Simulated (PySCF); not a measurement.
Molecule: trimethyl phosphate (O=P(OC)(OC)OC, C3H9O4P).

Structure with atom numbers: `[CH3:1][O:2][P:3](=[O:4])([O:5][CH3:6])[O:7][CH3:8]`. Each H is labelled by its parent atom.

Geometry PBE0-D3(BJ)/def2-SVP throughout; GIAO in PySCF 2.14, gas phase, one conformer, non-relativistic; equivalent atoms averaged; basis pcSseg-1.

(1) How do the absolute shieldings σ depend on the functional? (ppm; last column core-seconds on 1 thread of an Arm Neoverse V2, shared host)

(2) Which nucleus moves most, in ppm?

Results:

(1) 
```
functional           kind  C1/C6/C8     O4  O2/O5/O7     P3  H(C1)/H(C6)/H(C8)  core-s
       LDA            LDA     125.6  190.7     246.8  276.1              27.05      24
     B3LYP  global hybrid     125.4  205.8     253.6  298.3              27.69      20
      PBE0  global hybrid     131.3  206.2     258.1  310.7              27.60      19
      WP04  global hybrid     116.8  200.0     243.4  299.9              27.98      20
     B97-2  global hybrid     130.6  208.2     257.1  316.8              27.71      20
 BHandHLYP  global hybrid     132.1  218.4     268.0  317.7              27.78      19
```

(2) P3 (phosphorus bonded to 4 O): from 276.1 ppm with LDA to 317.7 ppm with BHandHLYP. The smallest spread is 0.93 ppm, at H(C1)/H(C6)/H(C8). Proton shifts span only some 12 ppm, so a few tenths of a ppm matter as much there as several ppm in carbon.
